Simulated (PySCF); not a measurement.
# How methods differ on the excitation energy of Md

Md [Rn] 5f13 7s2 (2F) → Md [Rn] 5f12 6d1 7s2 (high-spin determinant), as a difference of total energies. Calculation: PySCF 2.14, in cc-pVDZ-X2C (9s8p6d4f1g, 100 functions); the spin-free X2C one-electron Hamiltonian (Gaussian nucleus). Correlated levels: valence: [Xe] 4f14 5d10 frozen; valence and next inner shell: [Kr] 4d10 4f14 frozen. The calculations carry no spin-orbit coupling.

| method | excitation energy (eV) |
| --- | --- |
| UHF | 3.114 |
| LDA | 5.819 |
| PBE | 5.551 |
| PBE0 | 5.066 |
| r2SCAN | 4.808 |
| MP2 (valence) | 5.875 |
| SCS-MP2 (valence) | 5.599 |
| MP2 (valence and next inner shell) | 5.806 |
| SCS-MP2 (valence and next inner shell) | 5.471 |

How much does correlation contribute at MP2 (valence and next inner shell)?

5.806 − (3.114) = 2.692 eV, measured against UHF.

A first-order spin-orbit estimate (lowest level to lowest level, LS coupling) adds -0.405 eV.

One determinant can mix LS terms or lose the atom's symmetry, so its energy needn't be that of a pure term.
